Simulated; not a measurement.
Hg2+, configuration [Xe] 4f14 5d10.

All-electron calculation, scalar-relativistic Kohn-Sham, exchange-only B88, spin-polarised, spherical densities, point nucleus. Program: a radial shooting solver on a logarithmic mesh with Libxc functionals.

Energy parts (eV):
| part | energy |
|---|---|
| total | -533842.68 |
| kinetic | 599597.92 |
| electron-nucleus | -1328850.16 |
| Hartree | 205382.07 |
| exchange | -9972.50 |

Orbitals (lengths in bohr, moments of r in powers of bohr; r(max) is where P^2 peaks):
orbital  occ.  eigenvalue (eV)   r(max)      <r^2>
1s          2        -83214.35  0.01022  0.0003805
2s          2        -14762.89  0.05913   0.005792
2p          6        -12730.89  0.04906   0.004897
3s          2        -3516.733   0.1667    0.03732
3p          6        -2929.828   0.1664    0.03848
3d         10        -2312.933   0.1355    0.03187
4s          2        -786.9801   0.3756     0.1798
4p          6        -594.6116   0.3957     0.2057
4d         10        -366.5803   0.4027     0.2328
4f         14        -113.7792   0.3664     0.2812
5s          2        -136.2272   0.8272     0.9114
5p          6         -84.5503   0.9281      1.221
5d         10         -27.6034    1.161      2.464
6s          0         -22.5684    2.092      6.446
6p          0         -14.2399    2.668      10.82

The highest occupied level is 5d at -27.603 eV. Summed over all electrons, <r^2> = 42.31 bohr^2, which gives a Langevin (diamagnetic) susceptibility term of -33.5 x 10^-6 cm^3/mol. The density falls to 0.001 e/bohr^3 at r = 3.48 bohr. For comparison, the ionisation energy in NIST's Atomic Spectra Database is 34.49 eV (measured). In exact Kohn-Sham theory the highest level is minus the ionisation energy, but local and semilocal functionals leave it too shallow, through self-interaction and a potential that decays too fast; potentials with the right tail come closer.

Timing: the run behind this needed 0.36 s of wall time on one thread (processor not recorded).
